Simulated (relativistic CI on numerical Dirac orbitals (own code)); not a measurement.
Ra3+: computed level list

Method of calculation: Dirac-Coulomb-Breit CI, KLI orbitals optimised for each configuration, model QED, valence Slater integrals scaled by 0.85, P86 correlation energy added to each configuration (own radial code, finite nucleus).

Configuration list (outside the closed core [Xe] 4f14 5d10): 6s2 6p5, 6s2 6p4 6d, 6s 6p6, 6s2 6p4 6f, 6s2 6p4 7s, 6s2 6p4 5f, 6s2 6p4 7p, 6s 6p5 6d, 6s2 6p4 8s, 6s2 6p4 7d, 6s2 6p3 5f 6d, 6s2 6p4 8p, 6s 6p5 6f, 6s2 6p4 9s, 6s2 6p4 8d, 6s2 6p4 7f, 6s2 6p4 5g, 6s2 6p4 9p, 6s2 6p3 6d 6f, 6s 6p5 7s, 6s 6p4 7s2, 6s 6p5 7p, 6p6 5f, 6s 6p5 5f, 6s2 6p3 5f 7s, 6s2 6p3 5f 5g, 6s2 6p3 6d2, 6s2 6p2 6d3, 6s2 6p2 6d2 6f, 6s2 6p2 6d2 7s, 6s2 6p2 5f 6d2, 6s2 6p2 6d2 7p, 6p5 6d2, 6p4 6d3, 6p4 6d2 6f, 6p4 6d2 7s, 6p4 5f 6d2, 6p4 6d2 7p. Double excitations out of closed p, d and f shells are left out; levels of such configurations are missing from the list, as are those of other unlisted configurations, and high levels can miss mixing partners. These lack a partner that the ground configuration has and come out too high: 6s 6p5 6d, 6s2 6p4 8s, 6s2 6p4 7d, 6s2 6p4 8p, 6s 6p5 6f.

The lowest level is 6s2 6p5 2P°_3/2, with 98 % of that term; Hund's rules for 6s2 6p5 give 2P° with J = 3/2, in agreement.

| No. | Configuration | Term | J | E (cm⁻¹) | % | Next component (%) | jj configuration (%) |
| --- | --- | --- | --- | --- | --- | --- | --- |
| 1 | 6s2 6p5 | 2P° | 3/2 | 0.0 | 98 | 1 6s2 6p3 6d2 2P° | 6p3/2^3 (98) |
| 2 | 6s2 6p5 | 2P° | 1/2 | 48912.7 | 97 | 1 6s2 6p3 6d2 2P° | 6p1/2 6p3/2^4 (97) |
| 3 | 6p4(3P) 6d | 4D | 3/2 | 135439.0 | 42 | 28 2D | 6p3/2^2 6d3/2 (96) |
| 4 | 6p4(3P) 6d | 4D | 5/2 | 135884.0 | 55 | 16 2D | 6p3/2^2 6d3/2 (80) |
| 5 | 6p4(1D) 6d | 2P | 1/2 | 136976.6 | 39 | 32 4P | 6p3/2^2 6d3/2 (83) |
| 6 | 6p4(3P) 6d | 4D | 7/2 | 137692.1 | 53 | 26 4F | 6p3/2^2 6d5/2 (65) |
| 7 | 6p4(3P) 6d | 4F | 9/2 | 140938.5 | 72 | 26 2G | 6p3/2^2 6d5/2 (98) |
| 8 | 6p4(3P) 6d | 2P | 1/2 | 141658.7 | 32 | 30 2S | 6p3/2^2 6d5/2 (75) |
| 9 | 6p4(3P) 6d | 2F | 7/2 | 142406.6 | 54 | 28 2G | 6p3/2^2 6d3/2 (66) |
| 10 | 6p4(1S) 6d | 2D | 3/2 | 146775.8 | 35 | 21 4P | 6p3/2^2 6d5/2 (37) |
| 11 | 6p4(3P) 7s | 4P | 5/2 | 148999.1 | 63 | 21 2D | 6p3/2^2 7s (83) |
| 12 | 6p4(1S) 6d | 2D | 3/2 | 155084.0 | 27 | 27 6s2 6p4 7s 2P | 6p3/2^2 6d3/2 (51) |
| 13 | 6p4(1S) 6d | 2D | 5/2 | 157609.9 | 35 | 23 2F | 6p3/2^2 6d5/2 (80) |
| 14 | 6p4(3P) 5f | 4F° | 5/2 | 158694.5 | 51 | 31 2F° | 6p3/2^2 5f5/2 (96) |
| 15 | 6p4(3P) 5f | 4F° | 7/2 | 159232.4 | 63 | 15 2F° | 6p3/2^2 5f5/2 (63) |
| 16 | 6s2 6p4 6d | 2D | 3/2 | 160361.3 | 24 | 18 2P | 6p3/2^2 6d5/2 (51) |
| 17 | 6p4(3P) 5f | 4F° | 9/2 | 160929.1 | 58 | 20 4G° | 6p3/2^2 5f7/2 (81) |
| 18 | 6p4(1D) 5f | 2D° | 3/2 | 160981.5 | 42 | 35 4F° | 6p3/2^2 5f5/2 (86) |
| 19 | 6p4(1S) 6d | 2D | 5/2 | 161280.1 | 38 | 29 4F | 6p3/2^2 6d5/2 (72) |
| 20 | 6p4(3P) 5f | 4G° | 11/2 | 164536.4 | 70 | 28 2H° | 6p3/2^2 5f7/2 (98) |
| 21 | 6p4(1S) 7s | 2S | 1/2 | 165275.4 | 51 | 30 4P | 6p3/2^2 7s (91) |
| 22 | 6p4(3P) 5f | 2G° | 9/2 | 165670.9 | 50 | 30 2H° | 6p3/2^2 5f5/2 (84) |
| 23 | 6p4(3P) 5f | 4D° | 1/2 | 166079.0 | 69 | 28 2P° | 6p3/2^2 5f5/2 (97) |
| 24 | 6p4(3P) 5f | 4D° | 3/2 | 170129.6 | 35 | 32 2P° | 6p3/2^2 5f7/2 (86) |
| 25 | 6p4(3P) 5f | 2F° | 5/2 | 170419.2 | 45 | 31 4D° | 6p3/2^2 5f7/2 (61) |
| 26 | 6p4(3P) 5f | 2F° | 7/2 | 174817.6 | 46 | 30 2G° | 6p3/2^2 5f7/2 (65) |
| 27 | 6s 6p6 | 2S | 1/2 | 175588.3 | 37 | 29 6s2 6p4 6d 4P | 6s (37) |
| 28 | 6p4(1S) 5f | 2F° | 7/2 | 178709.2 | 49 | 20 4D° | 6p3/2^2 5f7/2 (90) |
| 29 | 6p4(1S) 5f | 2F° | 5/2 | 179695.6 | 40 | 31 4G° | 6p3/2^2 5f5/2 (60) |
| 30 | 6p4(3P) 6d | 4D | 1/2 | 180232.6 | 72 | 16 2P | 6p1/2 6p3/2^3 6d3/2 (89) |
| 31 | 6p4(3P) 6d | 4D | 3/2 | 184580.1 | 40 | 17 4F | 6p1/2 6p3/2^3 6d3/2 (78) |
| 32 | 6p4(3P) 7p | 4P° | 3/2 | 184906.5 | 39 | 24 2P° | 6p3/2^2 7p1/2 (96) |
| 33 | 6p4(3P) 7p | 2D° | 5/2 | 186337.1 | 32 | 30 4D° | 6p3/2^2 7p1/2 (97) |
| 34 | 6p4(3P) 6d | 4F | 7/2 | 187749.8 | 46 | 33 4D | 6p1/2 6p3/2^3 6d5/2 (96) |
| 35 | 6p4(3P) 6d | 4F | 5/2 | 190243.0 | 40 | 30 2D | 6p1/2 6p3/2^3 6d3/2 (74) |
| 36 | 6p4(1D) 6d | 2P | 3/2 | 191958.0 | 53 | 17 4P | 6p1/2 6p3/2^3 6d5/2 (80) |
| 37 | 6p4(1D) 6d | 2G | 7/2 | 192827.6 | 59 | 27 2F | 6p1/2 6p3/2^3 6d3/2 (96) |
| 38 | 6p4(3P) 7p | 2P° | 1/2 | 193488.0 | 69 | 16 4P° | 6p3/2^2 7p3/2 (63) |
| 39 | 6p4(3P) 6d | 2F | 5/2 | 193922.5 | 64 | 21 4P | 6p1/2 6p3/2^3 6d5/2 (76) |
| 40 | 6p4(1D) 6d | 2G | 9/2 | 195145.2 | 71 | 26 4F | 6p1/2 6p3/2^3 6d5/2 (97) |
| 41 | 6p4(3P) 7p | 2D° | 5/2 | 195677.2 | 48 | 41 4P° | 6p3/2^2 7p3/2 (96) |
| 42 | 6p4(3P) 7p | 4D° | 7/2 | 196227.4 | 73 | 25 2F° | 6p3/2^2 7p3/2 (98) |
| 43 | 6p4(1D) 6d | 2D | 5/2 | 198956.4 | 50 | 20 4P | 6p1/2 6p3/2^3 6d5/2 (88) |
| 44 | 6p4(3P) 7s | 4P | 3/2 | 199968.0 | 52 | 17 6s2 6p4 6d 2P | 6p1/2 6p3/2^3 7s (66) |
| 45 | 6p4(1S) 7p | 2P° | 1/2 | 200600.8 | 43 | 29 2S° | 6p3/2^2 7p1/2 (61) |

Energies count from the lowest computed level; ° marks odd parity. Percentages are summed over parent terms; the parents shown are those of the largest component, closed shells are left out there. Filled j subshells are mostly left out of the jj labels.

The mean weight of the leading LS term, summed over parents, in these 45 levels is 52 %, and that of the leading jj configuration (from the same eigenvectors) 80 %, so jj coupling describes them better and the LS labels are nominal.

Correlation outside the listed configurations is missing or only estimated: errors of thousands of cm⁻¹ between configurations and terms are usual at this charge. Rates and lifetimes follow the computed energies and can be off by large factors. The fine structure of a lone outer electron comes out too small, for d and f at times inverted, and misplaced configurations move strength between like terms.

LS names give the leading component of a level, which can be under half, so a name can repeat, a term be missing and a line seem to break the LS rules.

Timing: the run behind this needed 15 s of wall time on one thread of Arm Neoverse V1. The host was shared, so the time is rough.
